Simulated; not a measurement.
Reactions of `[F][Sn]([F])([F])[Cl]`.

Program: an electronic-structure code. Geometries: PBE0-D4/def2-TZVP. ΔE: electronic, gas phase. CCSD(T)/CBS is the MP2 limit (def2-TZVPP, def2-QZVPP) plus CCSD(T) − MP2 in def2-TZVPP, frozen cores. This one scheme is used for every species, atoms too. DFT in def2-TZVPP. B3LYP here is the variant with VWN-RPA as its local correlation; programs differ in this. Open shells (•) are unrestricted, without spin–orbit coupling. Spin–orbit coupling would lower the free atoms: a little for Cl, F; strongly for Sn. Elements past krypton have def2 core potentials. Bonds to Br, Se, Sn, V are less sure, by a few kJ/mol each and by 10 to 20 or more in all where they break to atoms, as the def2 sets lack core-valence functions. Scalar relativity is left out up to krypton. Each species was taken in one conformer, which may not be the lowest.

```json
{"reaction": "`[F][Sn]([F])([F])[Cl]` + H₂O → `[OH][Sn]([F])([F])[F]` + HCl", "CCSD/CBS(def2) (kJ/mol)": "59", "HF/CBS(def2) (kJ/mol)": "64", "B3LYP-D4 (kJ/mol)": "59", "ωB97M-V (kJ/mol)": "59"}
{"reaction": "`[F][Sn]([F])([F])[Cl]` → Cl• + 3 F• + Sn•", "CCSD/CBS(def2) (kJ/mol)": "1607", "HF/CBS(def2) (kJ/mol)": "1074", "B3LYP-D4 (kJ/mol)": "1580", "ωB97M-V (kJ/mol)": "1614"}
{"reaction": "`[F][Sn]([F])([F])[Cl]` + `[O]=[V]([OH])([OH])[F]` → `[F][Sn]([F])([F])[F]` + `[O]=[V]([OH])([OH])[Cl]`", "CCSD/CBS(def2) (kJ/mol)": "47", "HF/CBS(def2) (kJ/mol)": "56", "B3LYP-D4 (kJ/mol)": "51", "ωB97M-V (kJ/mol)": "52"}
{"reaction": "`[F][Sn]([F])([F])[Cl]` + HCl → `[F][Sn]([F])([Cl])[Cl]` + H–F", "CCSD/CBS(def2) (kJ/mol)": "-42", "HF/CBS(def2) (kJ/mol)": "-36", "B3LYP-D4 (kJ/mol)": "-39", "ωB97M-V (kJ/mol)": "-39"}
{"reaction": "`[F][Sn]([F])([F])[Cl]` + `[Br][Al]1[SiH2][S]1` → `[F][Sn]([F])([Cl])[Br]` + `[F][Al]1[SiH2][S]1`", "CCSD/CBS(def2) (kJ/mol)": "-72", "HF/CBS(def2) (kJ/mol)": "-68", "B3LYP-D4 (kJ/mol)": "-73", "ωB97M-V (kJ/mol)": "-68"}
{"reaction": "`[F][Sn]([F])([F])[Cl]` → F₂ + `[F][Sn][Cl]`", "CCSD/CBS(def2) (kJ/mol)": "589", "HF/CBS(def2) (kJ/mol)": "627", "B3LYP-D4 (kJ/mol)": "535", "ωB97M-V (kJ/mol)": "563"}
{"reaction": "`[F][Sn]([F])([F])[Cl]` + SiH₄ → `[F][Sn]([F])([SiH3])[Cl]` + H–F", "CCSD/CBS(def2) (kJ/mol)": "-17", "HF/CBS(def2) (kJ/mol)": "12", "B3LYP-D4 (kJ/mol)": "-18", "ωB97M-V (kJ/mol)": "-13"}
{"reaction": "`[F][Sn]([F])([F])[Cl]` + CH₄ → `[CH3][Sn]([F])([F])[Cl]` + H–F", "CCSD/CBS(def2) (kJ/mol)": "25", "HF/CBS(def2) (kJ/mol)": "50", "B3LYP-D4 (kJ/mol)": "33", "ωB97M-V (kJ/mol)": "31"}
{"reaction": "`[F][Sn]([F])([F])[Cl]` + H₂Se → `[F][Sn]([F])([F])[SeH]` + HCl", "CCSD/CBS(def2) (kJ/mol)": "-11", "HF/CBS(def2) (kJ/mol)": "4", "B3LYP-D4 (kJ/mol)": "-13", "ωB97M-V (kJ/mol)": "-9"}
{"reaction": "`[F][Sn]([F])([F])[Cl]` + CH₃OH → `C[O][Sn]([F])([F])[F]` + HCl", "CCSD/CBS(def2) (kJ/mol)": "58", "HF/CBS(def2) (kJ/mol)": "70", "B3LYP-D4 (kJ/mol)": "59", "ωB97M-V (kJ/mol)": "62"}
```

(1) Give the CCSD(T)/CBS values in the same order. (An estimate is asked.)

Largest T1 diagnostic: 0.032, for `[O]=[V]([OH])([OH])[F]`, so its coupled-cluster energy is less sure.

Answers

(1) The program gave: 58, 1655, 42, -42, -70, 584, -17, 24, -12, 56 kJ/mol.

Wall times of runs on species here (2 to 9 atoms): PBE0-D4/def2-TZVPP single point (22 runs), 0.15 to 4.1 s each on 2 to 4 threads; CCSD(T)/def2-QZVPP single point (8 runs), 0.75 to 87 s each on 2 threads; B97M-V/def2-TZVPP single point (22 runs), 0.45 to 10 s each on 2 to 4 threads; PBE0-D4/def2-TZVP relaxation (22 runs), 0.65 to 41 s each on 2 to 4 threads, plus one NVIDIA H100 GPU for one of the runs; MP2/def2-QZVPP single point (14 runs), 2.4 to 22 s each on 2 to 4 threads, plus one NVIDIA H100 GPU for one of the runs; PBE0-D4/def2-TZVP vibrational analysis (21 runs), 0.8 s to 2.5 min each on 2 to 4 threads. They ran on various AMD EPYC, Arm Neoverse and Intel Xeon processors (where recorded). Some hosts and some GPUs were shared, so the times are rough. The program was a development build.
